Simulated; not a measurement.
One start relaxed at several levels (unnamed code in def2-TZVP; correlated levels with the program's default frozen cores; the program runs unrestricted): HO (charge +1), multiplicity 3.

```xyz
2

O      0.5237     0.0099    -0.0153
H     -0.5237    -0.0099     0.0153
```
Charge +1, spin multiplicity 3.

CCSD(T) started from a stationary point reached with PBE0/def2-TZVP. Bonds are judged by distance (1.2 times the sum of covalent radii, 1.32 for bridging hydrogen, 1.5 where pieces are held stiffly; atoms across a flat four-ring of two O, N, S or halogen bridges, and doubly bridged s-block atoms, are not joined).

The multiplicity alone is fixed; the levels may sit in different spatial states.

```json
[
 {"level": "PBE", "first stationary point": "minimum", "lowering from it (kcal/mol)": "0.0", "final structure": "same bonds", "point group": "C∞v", "O–H bonds (Å)": "1.051", "lowest mode (cm⁻¹)": "2946", "rough cost (core-s, shared machine)": "6"},
 {"level": "r2SCAN", "first stationary point": "minimum", "lowering from it (kcal/mol)": "0.0", "final structure": "same bonds", "point group": "C∞v", "O–H bonds (Å)": "1.038", "lowest mode (cm⁻¹)": "3055", "rough cost (core-s, shared machine)": "8"},
 {"level": "B3LYP (VWN5)", "first stationary point": "minimum", "lowering from it (kcal/mol)": "0.0", "final structure": "same bonds", "point group": "C∞v", "O–H bonds (Å)": "1.041", "lowest mode (cm⁻¹)": "3027", "rough cost (core-s, shared machine)": "6"},
 {"level": "PBE0", "first stationary point": "minimum", "lowering from it (kcal/mol)": "0.0", "final structure": "same bonds", "point group": "C∞v", "O–H bonds (Å)": "1.035", "lowest mode (cm⁻¹)": "3099", "rough cost (core-s, shared machine)": "7"},
 {"level": "CCSD(T)", "first stationary point": "minimum", "lowering from it (kcal/mol)": "0.0", "final structure": "same bonds", "point group": "C∞v", "O–H bonds (Å)": "1.036", "lowest mode (cm⁻¹)": "3099", "rough cost (core-s, shared machine)": "30 (from a pre-relaxed start)"}
]
```

No other multiplicity that converged ends lower.
PBE: At the end point <S²> = 2.00.
r2SCAN, B3LYP (VWN5), PBE0: At the end point <S²> = 2.01.
CCSD(T): At the end point <S²> of the reference = 2.01.
